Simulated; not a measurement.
Reactions of CH5BrOSi, SMILES `CO[SiH2]Br`.

Computed with an electronic-structure code on PBE0-D4/def2-TZVP structures; ΔE is electronic, products minus reactants. CBS: MP2 limit from def2 TZ/QZ plus the TZ coupled-cluster correction, frozen cores. This one scheme is used for every species. Functionals use def2-TZVPP. No spin–orbit coupling; open shells (•) take unrestricted orbitals. For Br, Se outer-core shells are correlated without core-valence functions, which leaves a few kJ/mol of doubt a bond. Scalar relativity is left out up to krypton. Each species was taken in one conformer, which may not be the lowest.

| reaction | CCSD(T)/CBS(def2) (kJ/mol) |
| --- | --- |
| `CO[SiH2]Br` → `OC[SiH2]Br` | ? |
| `CO[SiH2]Br` + `C[O][Zn][O][SiH3]` → `[SiH3]O[SiH2]Br` + `C[O][Zn][O]C` | 19 |
| `CO[SiH2]Br` + H₂ → `[SiH3]Br` + CH₃OH | 86 |
| `CO[SiH2]Br` + HCl → `Cl[SiH2]Br` + CH₃OH | 10 |
| `CO[SiH2]Br` → `[SiH3]Br` + `C=O` | 211 |
| `CO[SiH2]Br` + CH₃SH → `CO[SiH2]SC` + HBr | 37 |
| `CO[SiH2]Br` + `[CH3]`• → `CO[SiH]Br`• + CH₄ | -64 |
| `CO[SiH2]Br` → CH₃OH + `[SiH]Br` | 296 |
| `CO[SiH2]Br` + H₂Se → `[SeH][SiH2]Br` + CH₃OH | ? |
| `CO[SiH2]Br` + `[SiH3]`• → `CO[SiH]Br`• + SiH₄ | ? |

Question: Fill in the missing values. (An estimate is asked.)

Answer: The calculation gave: `CO[SiH2]Br` → `OC[SiH2]Br`: +113.8 kJ/mol; `CO[SiH2]Br` + H₂Se → `[SeH][SiH2]Br` + CH₃OH: +40.1 kJ/mol; `CO[SiH2]Br` + `[SiH3]`• → `CO[SiH]Br`• + SiH₄: +1.7 kJ/mol.

Largest T1 diagnostic: 0.017, for `C[O][Zn][O]C`.

Wall times of runs on species here (2 to 13 atoms): PBE0-D4/def2-TZVPP single point (22 runs), 0.05 to 12 s each on 2 to 4 threads, plus one NVIDIA H100 GPU for 2 of the runs; PBE0-D4/def2-TZVP vibrational analysis (22 runs), 0.15 s to 3 min each on 2 to 4 threads, plus one NVIDIA H100 GPU for 3 of the runs. They ran on various AMD EPYC, Arm Neoverse and Intel Xeon processors (where recorded). Some hosts and some GPUs were shared with other jobs. The program was a development build.
